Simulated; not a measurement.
Two isomers of CH7BSi2: A = `C[SiH]1B[SiH2]1`, B = `[SiH3][SiH]1BC1`.

Isolated molecules relaxed with PBE0-D4/def2-TZVP; ΔE leaves out vibrations. CBS: MP2 limit from def2 TZ/QZ plus the TZ coupled-cluster correction, frozen cores. Functionals use def2-TZVPP.

Q: Which is lower in electronic energy at CCSD(T)/CBS, and by how much? (An estimate is asked.)

A: the program gave: A, by 18.5 kJ/mol.

Q: Give E(B) − E(A) in kJ/mol with MP2/def2-TZVPP, LDA (SPW92), r2SCAN-D4, ωB97M-V, CCSD(T)/def2-TZVPP, PBE0-D4, PBE-D4. (An estimate is asked.)

A: The calculation gave: MP2/def2-TZVPP 23.8, LDA (SPW92) 29.4, r2SCAN-D4 20.7, ωB97M-V 16.1, CCSD(T)/def2-TZVPP 20.1, PBE0-D4 20.3, PBE-D4 25.0. None reverses the order clearly.

Q: Does the order hold for the free energy at 298.15 K (harmonic terms from PBE0-D4)? (Estimate.)

A: Computed: Yes: G(B) − G(A) = +11.4 kJ/mol.

Largest T1 diagnostic: 0.014.

In def2-TZVPP, CCSD(T) changes the Hartree–Fock value by +26.2 kJ/mol (the triples alone add +4.8 kJ/mol) and MP2 by +29.9 kJ/mol. From PBE to PBE0 (25 % exact exchange), in def2-TZVPP and without D4, E(B) − E(A) moves by −4.5 kJ/mol.

Wall-clock times of runs on species here (11 atoms): PBE-D4/def2-TZVPP single point (2 runs), 3.4 to 4.4 s each; CCSD(T)/def2-TZVPP single point (2 runs), 6.4 to 9.5 min each. They ran on 2 threads of Arm Neoverse V1 or Arm Neoverse V2. The hosts were shared, and the program was a development build.
